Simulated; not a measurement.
Reactions of `CO[SiH](Br)O[SiH3]`.

Gas-phase electronic energies from the program, PBE0-D4/def2-TZVP geometries. CBS: MP2 limit from def2 TZ/QZ plus the TZ coupled-cluster correction, frozen cores. This one scheme is used for every species. DFT in def2-TZVPP. For Br outer-core shells are correlated without core-valence functions, which leaves a few kJ/mol of doubt a bond. Scalar relativity is left out up to krypton. Each species was taken in one conformer, which may not be the lowest.

| reaction | MP2/CBS(def2) (kcal/mol) | PBE-D4 (kcal/mol) |
| --- | --- | --- |
| `CO[SiH](Br)O[SiH3]` → CH₃OH + `[SiH3]O[Si]Br` | 64.8 | 54.7 |
| `CO[SiH](Br)O[SiH3]` + `CBN` → `CBN[SiH3]` + `CO[SiH](O)Br` | 15.8 | 14.3 |
| `CO[SiH](Br)O[SiH3]` + H₂O → `CO[SiH](O)O[SiH3]` + HBr | 0.2 | -0.6 |
| `CO[SiH](Br)O[SiH3]` → `CO[SiH](O)Br` + `[SiH2]` | 86.4 | 78.3 |
| `CO[SiH](Br)O[SiH3]` + CH₃OH → `CO[SiH](Br)OC` + `O[SiH3]` | 4.8 | 4.2 |
| `CO[SiH](Br)O[SiH3]` + `C=C[SiH2]N` → `C=C[SiH2]N[SiH3]` + `CO[SiH](O)Br` | 11.1 | 9.6 |
| `CO[SiH](Br)O[SiH3]` + `CCB(O)S` → `CCB(S)O[SiH3]` + `CO[SiH](O)Br` | 4.2 | 3.8 |
| `CO[SiH](Br)O[SiH3]` + H₂ → `CO[SiH2]O[SiH3]` + HBr | 24.9 | 21.9 |
| `CO[SiH](Br)O[SiH3]` + H₂O → `O[SiH](Br)O[SiH3]` + CH₃OH | 1.6 | 0.2 |
| `CO[SiH](Br)O[SiH3]` + `O[SiH3]` → `[SiH3]O[SiH](Br)O[SiH3]` + CH₃OH | -4.1 | -3.7 |

Problem. Give the CCSD(T)/CBS values in the same order. (Estimate.)

Solution. The calculation gave: 61.1, 15.9, -1.4, 81.3, 5.1, 11.2, 4.3, 22.3, 1.3, -4.4 kcal/mol.

Largest T1 diagnostic: 0.014, for `[SiH2]`.

Wall times of runs on species here (2 to 15 atoms): PBE-D4/def2-TZVPP single point (20 runs), 0.1 to 8 s each on 2 to 4 threads, plus one NVIDIA H100 GPU for 5 of the runs; PBE0-D4/def2-TZVP vibrational analysis (14 runs), 0.15 s to 5.3 min each on 2 to 4 threads. They ran on various AMD EPYC and Arm Neoverse processors (where recorded). Some hosts and some GPUs were shared, so the times are rough. The program was a development build.
